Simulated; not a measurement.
Values are calculated unless marked as measured or tabulated.
Species: Ca II. Configuration: [Ne] 3p6 4s1 5s2 (not the ground configuration).

Level of theory: Dirac Kohn-Sham, AM05, spin-unpolarised, spherical densities, finite nucleus; Fermi nuclear charge, rms radius 3.4776 fm (a radial shooting solver on a logarithmic mesh with Libxc functionals).

Energy parts (hartree):
total: -674.14220
kinetic: 679.13675
electron-nucleus: -1583.58783
Hartree: 263.55724
exchange-correlation: -33.24837

Orbitals (lengths in bohr, moments of r in powers of bohr; r(90%) holds 90 % of the orbital's charge):
orbital,occ.,eigenvalue (hartree),<r^4>,r(90%),<1/r>,small-component weight
1s1/2,2,-146.1622,0.0001636,0.137,19.71,5.09e-03
2s1/2,2,-16.55451,0.04380,0.567,4.053,8.56e-04
2p1/2,2,-13.74905,0.03591,0.538,3.982,8.36e-04
2p3/2,4,-13.61352,0.03686,0.541,3.940,8.29e-04
3p1/2,2,-2.11225,4.136,1.77,1.174,1.63e-04
3p3/2,4,-2.09534,4.219,1.78,1.166,1.62e-04
4s1/2,1,-0.63938,118.2,4.07,0.4824,4.46e-05
5s1/2,2,-0.22277,2204,8.38,0.2191,1.36e-05

The highest occupied level is 5s1/2 at -6.062 eV. The density falls to 0.001 e/bohr^3 at r = 6.27 bohr.

The run behind this took 0.1 s of wall time on one thread of Arm Neoverse N1. The host was shared, so the time is rough.
